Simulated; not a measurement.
F2OS, triplet (typed; the unrestricted solution is spin-contaminated), at a GFN2-xTB geometry (a higher spin typed on purpose: for a closed-shell molecule this is an excited state); MP2/3-21G.

Starting point, a job that works:

The input:
Input:
```yaml
crystal:
  periodic: [false, false, false]
  atoms:
    - {symbol: O, position_ang: [1.21599968, -0.69297283, 0.21713150]}
    - {symbol: S, position_ang: [-0.02029261, 0.01156434, -0.00362349]}
    - {symbol: F, position_ang: [0.34782053, 1.74261021, -0.35541844]}
    - {symbol: F, position_ang: [-1.39263337, -1.14719318, 0.16885442]}
basis:
  gaussian:
    orbitals: 3-21G.json
magnetization: {spin_polarized: true, initial_magnetization: 2}
correlation: {method: mp2}
```
The basis file holds 3-21G in the JSON format of the Basis Set Exchange.

It converges to -667.96480 Eh.

Edit:
```diff
 crystal:
-  periodic: [false, false, false]
+  periodic: [true, true, true]
   atoms:
```

**Question.** Predict the outcome of the edited job.

**Answer.** periodic was left true beside a Gaussian basis. The program stops before any SCF cycle: `Error: YAML parse error: error: line 2 column 3: crystal: missing field 'lattice' (a structure is typed as 'lattice' and 'atoms', a molecule's as 'atoms' in Å alone, or read from a run's directory, 'checkpoint')`.

Edit:
Input:
```diff
-    - {symbol: F, position_ang: [-1.39263337, -1.14719318, 0.16885442]}
+    - {symbol: F, position_ang: [-0.43199484, -0.33606292, 0.04811988]}
 basis:
```

**Question.** What happens when this is run?

**Answer.** Two atoms were placed far too close. The run ends without an error, but with the wrong result: -654.57485 Eh against -667.96480 Eh for the correct input (13.39 Eh). The sign is the far higher energy; <S^2>, 2.02 in place of 2.15, is nearer the pure triplet value and gives no warning.

Edit:
```diff
 magnetization: {spin_polarized: true, initial_magnetization: 2}
-correlation: {method: mp2}
+correlation: {method: mp2, frozen_orbitals: {"O": 0}}
```

**Question.** What happens when this is run?

**Answer.** frozen_orbitals names only one element. The program stops before any SCF cycle: `Error: "frozen_orbitals" has no count for S`.
